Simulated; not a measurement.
Consider the substitution at a C–Si bond: `N=C(F)[SiH](F)[SiH3]` + NH₃ → `N=C(N)F` + `F[SiH2][SiH3]`.

Calculated with an electronic-structure code (gas phase, PBE0-D4/def2-TZVP geometries, no zero-point term in ΔE). CBS: MP2 limit from def2 TZ/QZ plus the TZ coupled-cluster correction, frozen cores. This one scheme is used for every species. DFT in def2-TZVPP. B3LYP here is the variant with VWN-RPA as its local correlation; programs differ in this. HSE06 is defined as in plane-wave codes. One conformer a species, not always the lowest.

```csv
level,ΔE (kJ/mol),difference from CCSD(T)/CBS
revPBE-D4,-2.0,-7.8
BLYP-D4,2.1,-3.7
B97M-V,-9.5,-15.3
ωB97X-V,-7.2,-13.0
PBE-QIDH,-10.8,-16.6
revPBE,-6.9,-12.7
BLYP,-6.0,-11.8
r2SCAN,-11.3,-17.1
B3LYP,-10.7,-16.5
r2SCANh,-12.8,-18.6
HSE06,-14.2,-20.0
HF/def2-SVP,-36.8,-42.6
MP2/def2-TZVPP,0.1,-5.7
CCSD/def2-TZVPP,-0.7,-6.5
HF/def2-QZVPP,-20.9,-26.7
MP2/CBS(def2),3.3,-2.5
CCSD(T)/CBS,5.8,0
```

Largest T1 diagnostic among the species: 0.014.

The D4 term adds +7.1 kJ/mol with B3LYP and +4.2 kJ/mol with PBE0; it sums over pairs of atoms, weighted by their polarisabilities, and B3LYP, whose exchange is more repulsive, gets the larger term. At CCSD(T), def2-SVP lies −22.7 kJ/mol from the extrapolated value and def2-TZVPP −3.2 kJ/mol.

CCSD(T)/CBS has its own doubt, a few kJ/mol and more with outer-core shells, so smaller differences from it don't rank the levels.

Wall-clock times of runs on species here (4 to 11 atoms): BLYP-D4/def2-TZVPP single point (4 runs), 0.46 to 2.1 s each; PBE0-D4/def2-TZVP vibrational analysis (4 runs), 7.5 s to 2.6 min each. They ran on 2 to 4 threads of various AMD EPYC, Arm Neoverse and Intel Xeon processors (where recorded). Some hosts were shared, and the program was a development build.
